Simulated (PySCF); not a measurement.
## NaAt: frontier orbitals

RHF at R = 2.809 Å; PySCF, scalar-relativistic core potentials, basis sets Na def2-SVP, At def2-SVP with ECP60. State: ¹Σ⁺ (singlet), closed shell. Only the outer orbitals are listed, counted within each symmetry, core potentials removing the inner ones.

```json
{"orbital": "3π", "occ.": "2", "ε (eV)": "-42.76", "on Na (%)": "100", "main shells (%)": "100 Na p"}
{"orbital": "3π", "occ.": "2", "ε (eV)": "-42.76", "on Na (%)": "100", "main shells (%)": "100 Na p"}
{"orbital": "6σ", "occ.": "2", "ε (eV)": "-42.74", "on Na (%)": "100", "main shells (%)": "100 Na p"}
{"orbital": "7σ", "occ.": "2", "ε (eV)": "-23.17", "on Na (%)": "2", "main shells (%)": "98 At s"}
{"orbital": "8σ", "occ.": "2", "ε (eV)": "-8.29", "on Na (%)": "9", "main shells (%)": "90 At p"}
{"orbital": "4π", "occ.": "2", "ε (eV)": "-7.71", "on Na (%)": "4", "main shells (%)": "96 At p"}
{"orbital": "4π", "occ.": "2", "ε (eV)": "-7.71", "on Na (%)": "4", "main shells (%)": "96 At p"}
{"orbital": "9σ", "occ.": "0", "ε (eV)": "-0.40", "on Na (%)": "98", "main shells (%)": "72 Na s, 26 Na p"}
{"orbital": "5π", "occ.": "0", "ε (eV)": "1.96", "on Na (%)": "99", "main shells (%)": "97 Na p"}
{"orbital": "5π", "occ.": "0", "ε (eV)": "1.96", "on Na (%)": "99", "main shells (%)": "97 Na p"}
```

**Question.** Which are the highest filled and the lowest empty level, where do they sit, and how wide is the gap?

**Answer.** Highest filled 4π at -7.71 eV (in %: 96 At p); lowest empty 9σ at -0.40 eV (in %: 72 Na s, 26 Na p); the gap at RHF is 7.31 eV.

The bond order (Mayer) is 0.65, the ⟨S²⟩ is 0.000 and the charge on Na (Mulliken, basis-dependent) is 0.65. The charge on Na (Löwdin, basis-dependent) is 0.28. The dipole moment (positive dipole means Na(−)At(+)) is -9.57 D. The polarisability along the bond is 63.7 bohr³ and the polarisability across the bond is 40.9 bohr³.

These are scalar-relativistic numbers at best; spin–orbit coupling would shift them, the dissociation energy most.
